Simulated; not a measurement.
Results of a calculation; reference values are marked as such.
All-electron atom: Bk I in [Rn] 5f9 7s2 (the NIST ground configuration).

Code: a radial shooting solver on a logarithmic mesh with Libxc functionals. Model: Dirac Kohn-Sham, BLYP, spin-unpolarised, spherical densities, point nucleus; open shells are shared between the two j in proportion to 2j + 1.

Energy parts (eV):
| part | energy |
|---|---|
| total | -877037.44 |
| kinetic | 1112375.57 |
| electron-nucleus | -2299470.69 |
| Hartree | 324497.13 |
| exchange-correlation | -14439.46 |

Orbitals (lengths in bohr, moments of r in powers of bohr; <r^-3> diverges for s and p1/2; r(max) is where P^2 peaks):
\begin{tabular}{lrrrrr}
orbital & occ. & eigenvalue (eV) & <r^-3> & r(max) & small-component weight \\ \hline
1s1/2 & 2 & -132020.2 & - & 0.007332 & 1.45e-01 \\
2s1/2 & 2 & -25161.85 & - & 0.04463 & 3.45e-02 \\
2p1/2 & 2 & -24292.30 & - & 0.03136 & 3.46e-02 \\
2p3/2 & 4 & -19288.57 & 42910 & 0.04098 & 2.86e-02 \\
3s1/2 & 2 & -6456.263 & - & 0.1264 & 1.19e-02 \\
3p1/2 & 2 & -6063.093 & - & 0.1167 & 1.19e-02 \\
3p3/2 & 4 & -4893.966 & 10890 & 0.1356 & 1.01e-02 \\
3d3/2 & 4 & -4288.870 & 1950 & 0.1038 & 9.99e-03 \\
3d5/2 & 6 & -4059.501 & 1452 & 0.1088 & 9.56e-03 \\
4s1/2 & 2 & -1693.750 & - & 0.2806 & 4.42e-03 \\
4p1/2 & 2 & -1514.292 & - & 0.2762 & 4.31e-03 \\
4p3/2 & 4 & -1201.376 & 2960 & 0.3124 & 3.62e-03 \\
4d3/2 & 4 & -921.2141 & 503.0 & 0.2993 & 3.41e-03 \\
4d5/2 & 6 & -864.8748 & 363.8 & 0.3094 & 3.25e-03 \\
4f5/2 & 6 & -495.8096 & 92.80 & 0.2598 & 2.91e-03 \\
4f7/2 & 8 & -480.4819 & 86.22 & 0.2642 & 2.84e-03 \\
5s1/2 & 2 & -383.6121 & - & 0.5748 & 1.50e-03 \\
5p1/2 & 2 & -311.2860 & - & 0.5885 & 1.39e-03 \\
5p3/2 & 4 & -232.4798 & 741.5 & 0.6616 & 1.14e-03 \\
5d3/2 & 4 & -127.5549 & 106.7 & 0.7051 & 9.32e-04 \\
5d5/2 & 6 & -115.8482 & 75.75 & 0.7284 & 8.76e-04 \\
6s1/2 & 2 & -53.9658 & - & 1.213 & 3.59e-04 \\
6p1/2 & 2 & -32.8831 & - & 1.319 & 2.84e-04 \\
6p3/2 & 4 & -20.7742 & 105.0 & 1.534 & 1.99e-04 \\
5f5/2 & 3.85714 & -4.0549 & 9.344 & 0.8896 & 4.27e-04 \\
7s1/2 & 2 & -3.8675 & - & 3.310 & 3.53e-05 \\
5f7/2 & 5.14286 & -2.6042 & 8.291 & 0.9086 & 4.01e-04 \\
7p1/2 & 0 & -1.2257 & - & 4.448 & 1.61e-05 \\
6d3/2 & 0 & -1.0739 & 4.024 & 2.328 & 4.99e-05 \\
6d5/2 & 0 & -0.6804 & 2.297 & 2.555 & 3.84e-05 \\
\end{tabular}

The highest occupied level is 5f7/2 at -2.604 eV. Summed over all electrons, <r^2> = 92.95 bohr^2, which gives a Langevin (diamagnetic) susceptibility term of -73.6 x 10^-6 cm^3/mol.

Run time: the calculation behind this took 0.28 s of wall time on one thread (processor not recorded).
